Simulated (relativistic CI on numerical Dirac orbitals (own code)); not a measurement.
**Slater and spin-orbit integrals, Fr12+**

These numbers are calculated, not measured: Dirac-Coulomb-Breit CI, orbitals from a KLI potential per configuration, model QED (radiative potential, 1s self-energy scaled to tabulated hydrogen-like ionisation energies), unscaled Slater integrals (own radial code, finite nucleus).

Slater integrals F^k, G^k are unscaled and averaged over j, outside the closed core [Kr] 4d10 4f14; ζ comes from projecting the Hamiltonian with its Breit term on Σ l·s of the shell.

- 5s2.5p6.5d7: F^2(5d,5d) = 110790, F^4(5d,5d) = 75866, ζ(5d) = 18228 cm⁻¹; <r>(5d) = 0.9536, <r^2>(5d) = 1.023 (bohr units).
- 5s2.5p6.5d6.5f: F^2(5d,5d) = 111110, F^4(5d,5d) = 76086, ζ(5d) = 18494, F^2(5d,5f) = 90554, F^4(5d,5f) = 59819, G^1(5d,5f) = 108850, G^3(5d,5f) = 68393, G^5(5d,5f) = 49261, ζ(5f) = 1545.3 cm⁻¹; <r>(5d) = 0.9503, <r^2>(5d) = 1.017, <r>(5f) = 1.217, <r^2>(5f) = 1.681 (bohr units).
- 5s2.5p6.5d6.6s: F^2(5d,5d) = 111300, F^4(5d,5d) = 76224, ζ(5d) = 18608, G^2(5d,6s) = 28957 cm⁻¹; <r>(5d) = 0.9483, <r^2>(5d) = 1.013, <r>(6s) = 1.431, <r^2>(6s) = 2.269 (bohr units).

(1) Give the Racah parameters of the d shell in 5s2.5p6.5d7.

In this model ζ of a weakly bound d, f or g electron outside closed shells comes out too small, for d by up to a factor of two or three and at times with the wrong sign; that of an outer p electron is too small as well.

Averages of the first 10 configurations, taken without configuration mixing, which lowers the lowest level and can move excited configurations by several eV; other configurations of the list can lie among them:

| Configuration | Parity | States | Average energy above the lowest level (eV) |
| --- | --- | --- | --- |
| 5s2.5p6.5d7 | even | 120 | 9.4 |
| 5s2.5p6.5d6.5f | odd | 2940 | 99.9 |
| 5s2.5p6.5d6.6s | even | 420 | 67.5 |
| 5s2.5p5.5d8 | odd | 270 | 110.9 |
| 5s2.5p6.5d6.6p | odd | 1260 | 94.1 |
| 5s2.5p6.5d5.6s2 | even | 252 | 128.6 |
| 5s2.5p4.5d9 | even | 150 | 214.4 |
| 5s2.5p6.5d6.5g | even | 3780 | 161.4 |
| 5s2.5p6.5d5.6s.6p | odd | 3024 | 153.9 |
| 5s.5p6.5d8 | even | 90 | 193.3 |

Results:

(1) B = F²/49 − 5F⁴/441 = 1401 cm⁻¹ and C = 35F⁴/441 = 6021 cm⁻¹.

Run time: the calculation behind this took 2.3 s (wall time) on one thread (processor not recorded).
